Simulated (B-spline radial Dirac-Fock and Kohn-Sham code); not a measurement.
## Kohn-Sham estimates against Dirac-Fock for the levels of Am⁺

System: the Am⁺ ion, configuration [Rn] 5f7 7p1 (not the ground configuration).

The density-functional columns are spherical, spin-unpolarised Dirac-Kohn-Sham results without Breit or QED terms: −ε is minus the orbital energy of the initial state and ΔSCF the difference of two total energies. The reference in the last column comes from ΔSCF Dirac-Fock with Breit, self-energy and vacuum polarisation, finite nucleus, configuration average. All numbers are from a radial B-spline solver, in eV; a selection of levels is shown. The Kohn-Sham columns are given as differences from the reference. For the 1s level of heavy atoms much of the gap between ΔSCF and the reference is the Breit and QED part, -824.5 eV here; for other levels the error of the functional can be larger.

| level | PBE −ε − DF | PBE ΔSCF − DF | Dirac-Fock |
| --- | --- | --- | --- |
| 1s | +103.7 | +918.0 | 124981.2 |
| 2s | -168.4 | -13.4 | 23824.5 |
| 2p1/2 | -96.4 | +109.1 | 22961.9 |
| 2p3/2 | -149.8 | +5.4 | 18521.2 |
| 3s | -113.5 | -67.9 | 6151.4 |
| 3p1/2 | -89.6 | -39.6 | 5760.7 |
| 3p3/2 | -93.3 | -51.5 | 4720.2 |
| 3d3/2 | -68.9 | -17.5 | 4110.5 |
| 3d5/2 | -72.3 | -23.6 | 3905.8 |
| 4s | -67.6 | -48.2 | 1639.2 |
| 4p1/2 | -57.4 | -37.9 | 1460.8 |
| 4p3/2 | -56.0 | -38.6 | 1182.7 |
| 4d3/2 | -41.5 | -23.9 | 899.4 |
| 4d5/2 | -41.3 | -24.3 | 848.8 |
| 4f5/2 | -20.4 | -2.4 | 474.1 |
| 4f7/2 | -20.8 | -3.1 | 461.0 |
| 5s | -25.9 | -16.6 | 384.2 |
| 5p1/2 | -20.3 | -11.2 | 311.4 |
| 5p3/2 | -21.0 | -12.7 | 244.2 |
| 5d3/2 | -10.6 | -2.8 | 134.9 |
| 5d5/2 | -10.6 | -3.0 | 124.8 |
| 5f | -2.9 | +3.1 | 12.99 |
| 6s | -8.1 | -2.2 | 66.24 |
| 6p1/2 | -4.4 | +1.1 | 43.17 |
| 6p3/2 | -3.9 | +1.1 | 32.07 |
| 7p | -1.4 | +0.6 | 7.41 |

Values without a named source are computed, but for edge energies of neutral atoms, which are taken from tables.
